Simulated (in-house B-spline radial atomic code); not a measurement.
Radial electron density of the astatine ion At²⁺, [Xe] 4f14 5d10 6s2 6p3. Level of theory: Dirac-Kohn-Sham relativistic LDA, spherical fractional occupations, Fermi nucleus of rms radius 5.53912 fm; calculated with a B-spline radial code for spherical atoms.

Columns: r (bohr), 4πr²n(r) (electrons per bohr), bar.

```
0.000368      3.4 #
 0.00046    4.789 #
0.000575    6.705 ##
0.000718    9.312 ###
0.000898    12.87 ####
 0.00112    17.57 #####
  0.0014    23.81 #######
 0.00175    31.88 #########
 0.00219     42.1 ############
 0.00274    54.53 ###############
 0.00343    69.04 ###################
 0.00429    84.84 #######################
 0.00536    100.6 ############################
  0.0067    114.3 ###############################
 0.00837    123.4 ##################################
  0.0105    126.2 ###################################
  0.0131    122.4 ##################################
  0.0164    115.3 ################################
  0.0205    111.5 ###############################
  0.0256      118 ################################
   0.032    135.7 #####################################
    0.04      155 ###########################################
    0.05    160.1 ############################################
  0.0625    145.9 ########################################
  0.0781    129.6 ####################################
  0.0976    134.2 #####################################
   0.122    151.3 ##########################################
   0.153    143.5 #######################################
   0.191    107.8 ##############################
   0.238    89.28 #########################
   0.298    101.5 ############################
   0.373    100.1 ############################
   0.466    68.62 ###################
   0.582    40.31 ###########
   0.728    30.69 ########
    0.91    25.43 #######
    1.14    16.82 #####
    1.42    9.612 ###
    1.78    5.526 ##
    2.22     3.24 #
    2.78    1.562 
    3.47     0.54 
    4.34   0.1165 
    5.43  0.01401 
    6.79 0.0008275 
    8.49 2.028e-05
```

On this grid the curve has 4 maxima, near 0.0105, 0.05, 0.122, 0.298 bohr.

The 6p1/2 radial function P(r) = rR(r), positive near the nucleus, with its small component Q(r) (sign convention: Q ≈ (P' + κP/r)/2c):

| r (bohr) | P | Q |
| --- | --- | --- |
| 0.000235 | 0.00135 | 0.004031 |
| 0.000368 | 0.002105 | 0.005726 |
| 0.000575 | 0.00321 | 0.00805 |
| 0.000898 | 0.00491 | 0.01121 |
| 0.0014 | 0.007619 | 0.0154 |
| 0.00219 | 0.01215 | 0.0208 |
| 0.00343 | 0.01987 | 0.02729 |
| 0.00536 | 0.03294 | 0.03408 |
| 0.00837 | 0.05422 | 0.0393 |
| 0.0131 | 0.08542 | 0.03941 |
| 0.0205 | 0.1195 | 0.02971 |
| 0.032 | 0.1278 | 0.008575 |
| 0.05 | 0.05769 | -0.01547 |
| 0.0781 | -0.1012 | -0.02161 |
| 0.122 | -0.1761 | -0.0007011 |
| 0.191 | 0.0608 | 0.01575 |
| 0.298 | 0.255 | 0.0007778 |
| 0.466 | -0.1349 | -0.01053 |
| 0.728 | -0.3776 | 0.0005743 |
| 1.14 | 0.2429 | 0.006532 |
| 1.78 | 0.7797 | 0.002255 |
| 2.78 | 0.558 | -0.0006205 |
| 4.34 | 0.1437 | -0.0004072 |
| 6.79 | 0.009565 | -3.577e-05 |

The calculation behind this needed 2.7 s of wall time on one thread (processor not recorded).
